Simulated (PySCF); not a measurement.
Ds⁷³⁺: fine-structure interval

Ds⁷³⁺ [Kr] 4d1 [4d3/2^1, M_J = 3/2] → Ds⁷³⁺ [Kr] 4d1 [4d5/2^1, M_J = 5/2], as a difference of total energies. Calculation: PySCF 2.14, in an even-tempered Gaussian basis (15 s from 16 bohr⁻², ratio 2.8; 14 p from 20 bohr⁻², ratio 2.8; 9 d from 20 bohr⁻², ratio 2.8; 3 f from 72 bohr⁻², ratio 3); the two-component X2C-1e Hamiltonian. Correlated levels: [Ar] 3d10 frozen; the 86 highest virtual spinors dropped. "Screened" scales the spin-orbit matrix elements by Boettger's factors to mimic the two-electron term; Breit and QED terms are absent.

```csv
method,fine-structure interval (cm⁻¹)
GHF (screened spin-orbit),1237900
GMP2 (screened spin-orbit),1240200
GHF (bare spin-orbit),1364800
```
